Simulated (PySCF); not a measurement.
## Radial density of Th (thorium, neutral)

wB97M-V, [Rn] 6d2 7s2, high-spin 3F determinant. Computed with PySCF 2.14 in cc-pVDZ-X2C, with the spin-free X2C one-electron Hamiltonian (Gaussian nucleus).

```tsv
r (bohr)	4πr²ρ (e/bohr)	4πr²(ρα − ρβ)
0.0184	112.9	-0.0014
0.0310	153.3	0.0002
0.0521	167.0	0.0147
0.0876	142.5	0.0303
0.147	151.7	0.0005
0.248	107.1	0.0484
0.417	80.23	0.0011
0.701	35.85	0.1521
1.18	13.67	-0.0222
1.98	5.755	0.6869
3.34	1.524	0.5894
5.61	0.3568	0.0704
9.44	0.006455	-0.0002
```

Densities and radii are taken from the X2C orbitals without a picture-change correction, which distorts them close to the nucleus.

Spin-orbit coupling, absent here, splits the open shell strongly.

Q: Where is the radial spin density 4πr²(ρα − ρβ) most negative, and why is it negative at all?

A: Around r = 1.18 bohr, down to -0.0222 e/bohr: exchange with the open shell polarises the paired shells in an unrestricted calculation.
